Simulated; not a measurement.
MCl porphine with several metals: binding per atom (eV) at several levels, gas phase, relaxed structures. Core potentials for Rh in the def2 sets, no spin–orbit coupling. Binding counts from free atoms in the multiplicity of their measured ground term, without zero-point energy. Singlets are spin-restricted. Names give formal oxidation states. The structures are stationary points that may keep the symmetry of their start. Remarks come from the PBE and PBE0 runs and from stability tests at other levels; not every state was tested.

```json
{"species": "CrCl porphine (C20H12ClCrN4)", "state": "quartet", "geometry": "PBE-D4/def2-SVP", "PBE-D4/def2-SVP": "5.73", "PBE0-D4/def2-SVP": "5.55", "PBE0-D4/def2-TZVP": "5.45", "remarks": "–"}
{"species": "ScCl porphine (C20H12ClN4Sc)", "state": "singlet", "geometry": "PBE-D4/def2-SVP", "PBE-D4/def2-SVP": "5.82", "PBE0-D4/def2-SVP": "5.65", "PBE0-D4/def2-TZVP": "5.55", "remarks": "restricted SCF unstable in HF"}
{"species": "RhCl porphine (C20H12ClN4Rh)", "state": "singlet", "geometry": "r2SCAN-D4/def2-SVP", "PBE-D4/def2-SVP": "5.73", "PBE0-D4/def2-SVP": "5.54", "PBE0-D4/def2-TZVP": "5.45", "remarks": "restricted SCF unstable in HF"}
```

Run times: 19 timed runs behind this (inputs of 38 atoms) took 3.1 to 48 s of wall time each (median 14 s), on one NVIDIA H100 GPU, with 2 threads of AMD EPYC 7R13. The hosts and some GPUs were shared with other jobs. The program was a development build.
